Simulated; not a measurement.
Input (RI-MP2/aug-cc-pV(T+d)Z):
A basis named .json is the Basis Set Exchange file of that set.

Input:
```yaml
crystal:
  periodic: [false, false, false]
  atoms:
    - {symbol: C, position_ang: [1.38541386, -1.50387745, -0.21269662]}
    - {symbol: Si, position_ang: [-0.02328002, -0.32851365, 0.06006005]}
    - {symbol: C, position_ang: [-1.57195967, -1.12854482, 0.69396553]}
    - {symbol: Cl, position_ang: [0.57518609, 1.11901126, 1.41291735]}
    - {symbol: Cl, position_ang: [-0.45215328, 0.61715370, -1.73032927]}
    - {symbol: H, position_ang: [1.10598240, -2.26523358, -0.94361499]}
    - {symbol: H, position_ang: [2.26307064, -0.97434718, -0.58409609]}
    - {symbol: H, position_ang: [1.65083758, -1.99907062, 0.72342342]}
    - {symbol: H, position_ang: [-2.35958930, -0.38766610, 0.83310426]}
    - {symbol: H, position_ang: [-1.92575953, -1.88046255, -0.01415321]}
    - {symbol: H, position_ang: [-1.38090436, -1.61429959, 1.65288520]}
basis:
  gaussian:
    orbitals: aug-cc-pV_T+d_Z.json
    fitting: {mean_field: def2-universal-jkfit, correlation: aug-cc-pVTZ-RIFIT.json}
magnetization: {spin_polarized: false}
correlation: {method: mp2, electrons: outside_noble_gas}
```

Output:

```
Functional definition: HF
integrals: 0.77 GiB planned
642 factors; integrals over basis functions are off by at most 1.4e0 eV
mean field: 1.75 GiB planned
mean field evaluation 1: about -35028.3684 eV, gradient 3.7e1 eV
mean field evaluation 2: about -35031.3232 eV, gradient 1.4e1 eV
mean field evaluation 4: about -35031.8299 eV, gradient 5.3e-1 eV
mean field evaluation 8: about -35031.8308 eV, gradient 1.5e-6 eV
mean field -35031.83082664 eV, -1287.3960374512 hartree, gradient 1.5e-6 eV, S^2 0.000000; 0 other end points of the search recorded, 0 dependent functions left out
17 core orbitals not correlated
929 factors; their error is unknown
reference -35031.83082664 eV, -1287.3960374512 hartree; 16, 16 occupied and 362, 362 virtual orbitals, 929 factors
second order -23.69536517 eV of doubles, -0.00000000 eV of singles
Total energy: -35055.52619181 eV, -1288.2668260599 hartree
```
